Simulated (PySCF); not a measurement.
Calculation: PBE-D3(BJ)/def2-TZVP // B3LYP-D3(BJ)/def2-SVP (PySCF). Gas-phase values, no solvent. One relaxed conformer stands for a flexible species; it need not be the lowest. Excitations are Tamm–Dancoff values on a coarser integration grid. The basis has no diffuse functions, so Rydberg states are missing or too high.

Reference species: [In(Cl)3(CH3OH)] (neutral, multiplicity 1).

```json
{
 "HOMO": "-7.45 eV",
 "S1 oscillator strength": "0.001",
 "T1 excitation (TDA)": "4.12 eV",
 "S1 excitation (TDA)": "4.41 eV"
}
```

Changed species: [In(Cl)3(O(CH3)2)] (adduct with O(CH3)2; the reference has adduct with CH3OH).

Question: Predict the effect on the HOMO, S1 oscillator strength, T1 excitation (TDA) and S1 excitation (TDA).

Answer: the HOMO rises by 0.07 eV, to -7.38 eV; the S1 oscillator strength stays essentially unchanged; the T1 excitation (TDA) rises by 0.03 eV, to 4.15 eV; the S1 excitation (TDA) is nearly the same.
